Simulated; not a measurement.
The numbers below are computed, except where a source is named.
All-electron atom: No94+ in [He] 2s2 2p4. Code: a radial shooting solver on a logarithmic mesh with Libxc functionals. Model: scalar-relativistic Kohn-Sham, LDA (Slater exchange, VWN5 correlation), spin-polarised, spherical densities, finite nucleus; open shells are filled with parallel spins first (spin-orbit coupling, left out, can overturn this in heavy ions); Fermi nuclear charge, rms radius 5.9 fm (estimated from 0.836 A^(1/3) + 0.57 fm).

Unscreened Slater integrals over Kohn-Sham orbitals (cm^-1). They are taken over the spin-up orbitals.

\begin{tabular}{lr}
integral & value \\ \hline
F0(2p,2p) & 4382300 \\
F2(2p,2p) & 2053300 \\
F0(2p,2s) & 4236900 \\
G1(2p,2s) & 2487800 \\
F0(2p,1s) & 6024800 \\
G1(2p,1s) & 1121300 \\
F0(2s,2s) & 4168900 \\
F0(2s,1s) & 6018600 \\
G0(2s,1s) & 685290 \\
F0(1s,1s) & 1.8338e+07 \\
\end{tabular}

Derived for the open shells (J is the average intra-shell exchange parameter used in DFT+U). 2p: J = F2/5 = 410700 cm^-1.

The run behind this took 0.08 s on one thread (processor not recorded).
